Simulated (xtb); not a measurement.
The aim was a calculation of Pb (SMILES [Pb]), triplet (GFN-xTB shapes and energies of metal compounds can be far from the true ones) with GFN2-xTB run with xtb.

Here is a job for xtb.
```
$ xtb mol.xyz --gfn 2 --chrg 1 --uhf 2 --json

# file mol.xyz
1

Pb     0.00000000     0.00000000     0.00000000
```

It wrote (shortened):

```
   ID    Z sym.   atoms
    1   82 Pb     1

           -------------------------------------------------
          |                Calculation Setup                |
           -------------------------------------------------

           -------------------------------------------------
          |                 G F N 2 - x T B                 |
           -------------------------------------------------

          ...................................................
          :                      SETUP                      :
          :.................................................:
          :  # basis functions                   4          :
          :  # atomic orbitals                   4          :
          :  # shells                            2          :
          :  # electrons                         3          :
          :  max. iterations                   250          :
          :  Hamiltonian                  GFN2-xTB          :
          :  restarted?                      false          :
          :  GBSA solvation                  false          :
          :  PC potential                    false          :
          :  electronic temp.          300.0000000     K    :
          :  accuracy                    1.0000000          :
          :  -> integral cutoff          0.2500000E+02      :
          :  -> integral neglect         0.1000000E-07      :
          :  -> SCF convergence          0.1000000E-05 Eh   :
          :  -> wf. convergence          0.1000000E-03 e    :
          :  Broyden damping             0.4000000          :
          :  net charge                          1          :
          :  unpaired electrons                  2          :
          ...................................................

 iter      E             dE          RMSdq      gap      omega  full diag
   1     -1.8331229 -0.183312E+01  0.707E+00    0.00       0.0  T
   2     -1.8331229  0.000000E+00  0.566E+00    0.00       0.0  T
   3     -1.8331229  0.000000E+00  0.436E+00    0.00       0.0  T
   4     -1.8331229  0.000000E+00  0.348E+00    0.00       0.0  T
   5     -1.8331229  0.000000E+00  0.279E+00    0.00       0.0  T
   6     -1.8331229  0.000000E+00  0.223E+00    0.00       0.0  T
   7     -1.8331229  0.000000E+00  0.178E+00    0.00       0.0  T
   8     -1.8331229  0.000000E+00  0.143E+00    0.00       0.0  T
   9     -1.8331229  0.000000E+00  0.114E+00    0.00       0.0  T
[...]
         :: total energy              -1.833122868580 Eh    ::
[...]
         :: total charge               1.000000000000 e     ::
         :::::::::::::::::::::::::::::::::::::::::::::::::::::

           -------------------------------------------------
          |                Property Printout                |
           -------------------------------------------------

    * Orbital Energies and Occupations

         #    Occupation            Energy/Eh            Energy/eV
      -------------------------------------------------------------
         1        2.0000           -1.1180621             -30.4240
         2        0.3333           -0.5265431             -14.3280 (HOMO)
         3        0.3333           -0.5265431             -14.3280 (LUMO)
         4        0.3333           -0.5265431             -14.3280
      -------------------------------------------------------------
                  HL-Gap            0.0000000 Eh            0.0000 eV
             Fermi-level           -0.6747521 Eh          -18.3609 eV

     #   Z          covCN         q      C6AA      α(0)
     1  82 Pb       0.000     1.000   696.075    60.936

 Mol. C6AA /au·bohr⁶  :        696.074764
 Mol. C8AA /au·bohr⁸  :     110199.914289
 Mol. α(0) /au        :         60.936194

Wiberg/Mayer (AO) data.
largest (>0.10) Wiberg bond orders for each atom

 ---------------------------------------------------------------------------
     #   Z sym  total        # sym  WBO       # sym  WBO       # sym  WBO
 ---------------------------------------------------------------------------
     1  82 Pb   0.000
 ---------------------------------------------------------------------------

molecular dipole:
                 x           y           z       tot (Debye)
 q only:        0.000       0.000       0.000
   full:        0.000       0.000       0.000       0.000
molecular quadrupole (traceless):
                xx          xy          yy          xz          yz          zz
 q only:        0.000       0.000       0.000       0.000       0.000       0.000
  q+dip:        0.000       0.000       0.000       0.000       0.000       0.000
   full:        0.000       0.000      -0.000       0.000       0.000       0.000

           -------------------------------------------------
          | TOTAL ENERGY               -1.833122868580 Eh   |
          | GRADIENT NORM               0.000000000000 Eh/α |
          | HOMO-LUMO GAP               0.000000000000 eV   |
           -------------------------------------------------

normal termination of xtb
```

### Question
Why isn't this the intended calculation, and what should change?

### Answer
The charge was typed as 1. The run ends without an error, but with the wrong result: -1.83312 Eh against -2.20303 Eh for the correct input (232.1 kcal/mol). Mend: --chrg 0.
```diff
-$ xtb mol.xyz --gfn 2 --chrg 1 --uhf 2 --json
+$ xtb mol.xyz --gfn 2 --chrg 0 --uhf 2 --json
```
